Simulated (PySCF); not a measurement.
Run record: EPR job, `C=[C]/C(Br)=C/C(=C)F` [radical].

Method: UKS B3LYP, def2-TZVP with a decontracted core on Br, pcH-1 on C F H, non-relativistic, mean-field spin-orbit, GIAO (PySCF 2.14.0). Geometry: GFN2-xTB. The command runs a driver script over a list of jobs; the input below is this job's line of settings and its coordinates in Å.

Command:
```bash
OMP_NUM_THREADS=1 python probes_run.py task.json out
```

Input:
```
{"job": {"kind": "epr", "basis": "pcH-1"}, "charge": 0, "multiplicity": 2}
C     -1.690000    -2.682056     0.043812
C     -1.293116    -1.473459    -0.157949
C     -0.935199    -0.211659    -0.379270
Br    -2.376548     0.938862    -0.972549
C      0.372878     0.264513    -0.202935
C      0.894111     1.555331    -0.394442
C      2.185316     1.904431    -0.189929
F      0.058877     2.528837    -0.812670
H     -2.053274    -3.015747     1.005995
H     -1.669738    -3.432424    -0.734231
H      1.087276    -0.474212     0.131499
H      2.508677     2.914357    -0.358334
H      2.906352     1.183711     0.142029
```

Output:
```
UKS, coarse grid
  cycle   1  E = -2905.49746160  |g| = 1.61e+00
  cycle   2  E = -2905.44883698  |g| = 7.73e-01
  cycle   3  E = -2905.47268142  |g| = 5.57e-01
  cycle   4  E = -2905.57902480  |g| = 1.69e-01
  cycle   5  E = -2905.59192037  |g| = 4.29e-02
  cycle   6  E = -2905.59276004  |g| = 1.34e-02
  cycle   7  E = -2905.59286503  |g| = 6.22e-03
  cycle   8  E = -2905.59290409  |g| = 3.22e-03
  cycle   9  E = -2905.59291599  |g| = 1.97e-03
  cycle  10  E = -2905.59291810  |g| = 4.85e-04
UKS, final grid
  cycle   1  E = -2905.59290313  |g| = 5.44e-04
  cycle   2  E = -2905.59290294  |g| = 8.88e-04
  cycle   3  E = -2905.59290332  |g| = 1.30e-04
  cycle   4  E = -2905.59290334  |g| = 8.58e-05
  cycle   5  E = -2905.59290335  |g| = 4.22e-05
  cycle   6  E = -2905.59290335  |g| = 3.12e-05
  cycle   7  E = -2905.59290335  |g| = 9.53e-06
E = -2905.59290335 Eh   <S^2> = 0.7897 (exact 0.7500)
g shifts (ppm)      1          2          3
  rmc          -133       -133       -133
  gc             26         35         -5
  oz_so        -931       -366        411
  total       -1038       -463        273
hyperfine (MHz)  atom isotope    a_iso     a_fc   dipolar eigenvalues
    0   13C     -29.59     -29.60     -7.31      1.98      5.32
    1   13C      37.78      37.85    -39.28    -29.37     68.64
    2   13C     -48.58     -48.17    -23.97      9.84     14.12
    3  79Br      -2.17      -4.36    -23.28      1.54     21.73
    4   13C      51.47      51.51    -43.72    -43.65     87.37
    5   13C     -46.28     -46.27    -27.20     11.93     15.27
    6   13C      39.90      39.95    -39.07    -37.55     76.62
    7   19F     -28.05     -28.13    -72.79     27.91     44.87
    8    1H      81.78      81.78     -2.34     -1.71      4.06
    9    1H      81.68      81.68     -2.35     -1.71      4.06
   10    1H     -32.59     -32.60    -15.78     -2.85     18.62
   11    1H     -31.46     -31.46    -19.00     -0.31     19.31
   12    1H     -29.57     -29.58    -15.94     -1.35     17.29
```

rmc, gc and oz_so are the mass-correction, gauge-correction and orbital-Zeeman/spin–orbit parts of the g shift along its three principal axes; a_iso is the isotropic hyperfine coupling and a_fc its Fermi-contact part. Atoms in this output count from 0.

**Question.** Get g_iso from the total shifts.

**Answer.** Their mean is -409 ppm; added to g_e = 2.002319 it gives 2.00191.

**Question.** How far is ⟨S²⟩ from the pure-spin value?

**Answer.** S = 0.5 gives S(S+1) = 0.75; the run has 0.7897, 0.0397 more.

Summary of the converged run: ⟨S²⟩ 0.790; g_iso 2.0019.

Isolated species at its GFN2-xTB geometry (one conformer only). Scalar relativity, which matters for contact couplings of copper and heavier atoms, is left out.

**Question.** Estimate the wall time. Hardware: one thread of an Intel Xeon 6975P-C, no GPU, on a shared host. And the peak memory of the process?

**Answer.** About 2.0 min (density and orbital grids were written too), with 1.4 GiB resident at the peak, the Python interpreter and its libraries included.
Labels such as C1 count atoms from 1, the log's own numbers from 0.
